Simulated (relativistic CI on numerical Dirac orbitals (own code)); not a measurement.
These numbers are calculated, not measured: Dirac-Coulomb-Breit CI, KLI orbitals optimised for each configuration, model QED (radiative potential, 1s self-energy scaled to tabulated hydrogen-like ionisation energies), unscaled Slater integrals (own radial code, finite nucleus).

Configurations in the expansion (outside the closed core [Kr] 4d10 4f14): 5s2 5p6 5d2, 5s2 5p6 5d 5f, 5s2 5p5 5d3, 5s2 5p6 5d 6s, 5s2 5p6 5d 5g, 5s 5p6 5d3, 5s2 5p5 5d2 5f, 5s2 5p6 5d 6p, 5s2 5p6 5f 6s, 5s2 5p5 5d2 5g, 5s 5p6 5d2 5f, 5s2 5p6 6s 6p, 5s2 5p6 5d 6d, 5s2 5p5 5d2 6s, 5s2 5p6 5f 5g, 5s 5p6 5d2 5g, 5s2 5p6 5d 6f, 5s2 5p6 5d 7s, 5s2 5p6 5g 6p, 5s2 5p5 5d2 6p, 5s2 5p6 5f2, 5s2 5p5 5f3, 5s2 5p6 6s2, 5s2 5p5 5f 6s2, 5s2 5p6 5g2, 5s2 5p5 5f 5g2, 5p6 5d4, 5p5 5d5, 5p5 5d4 5f, 5s2 5p6 5f 6p, 5s2 5p5 5f2 6p, 5s2 5p6 5g 6s, 5s2 5p5 5f 5g 6s, 5s2 5p6 6p2, 5s2 5p5 5f 6p2. Double excitations out of closed p, d and f shells are left out; levels of such configurations are missing from the list, as are those of other unlisted configurations, and high levels can miss mixing partners. These lack a partner that the ground configuration has and come out too high: 5s2 5p5 5d2 5g, 5s 5p6 5d2 5f, 5s2 5p5 5d2 6s, 5s 5p6 5d2 5g, 5s2 5p5 5d2 6p.

At this charge energies of transitions that change n are usually good to better than 1 %, and those within a shell (Δn = 0) to a few per cent. Terms inside the open d or f shell come out 10 to 20 % too wide with unscaled integrals.

Outline of the computed level scheme of Cf XXIX. Lowest level of each configuration: 5s2 5p6 5d2 3F_2 at 0.000 eV; 5s2 5p5 5d3 3D°_2 at 119.442 eV.

Some strong electric-dipole decays among the lowest 45 levels: 5s2 5p5 5d3 3F°_2 → 5s2 5p6 5d2 3F_2 (3.7e+11 s⁻¹); 5s2 5p5 5d3 3D°_1 → 5s2 5p6 5d2 3F_2 (3.5e+11 s⁻¹); 5s2 5p5 5d3 3P°_1 → 5s2 5p6 5d2 3F_2 (2.9e+11 s⁻¹); 5s2 5p5 5d3 3G°_3 → 5s2 5p6 5d2 3F_2 (2.0e+11 s⁻¹); 5s2 5p5 5d3 3D°_1 → 5s2 5p6 5d2 3P_0 (1.9e+11 s⁻¹); 5s2 5p5 5d3 3P°_1 → 5s2 5p6 5d2 3F_2 (8.7e+10 s⁻¹); 5s2 5p5 5d3 3P°_1 → 5s2 5p6 5d2 3P_0 (6.1e+10 s⁻¹); 5s2 5p5 5d3 3D°_3 → 5s2 5p6 5d2 3F_2 (1.8e+10 s⁻¹).

LS names give the leading component of a level, which can be under half, so a name can repeat, a term be missing and a line seem to break the LS rules.

Timing: the calculation behind this took 12 s (wall time) on one thread of Arm Neoverse V1. The host was shared, so the time is rough.
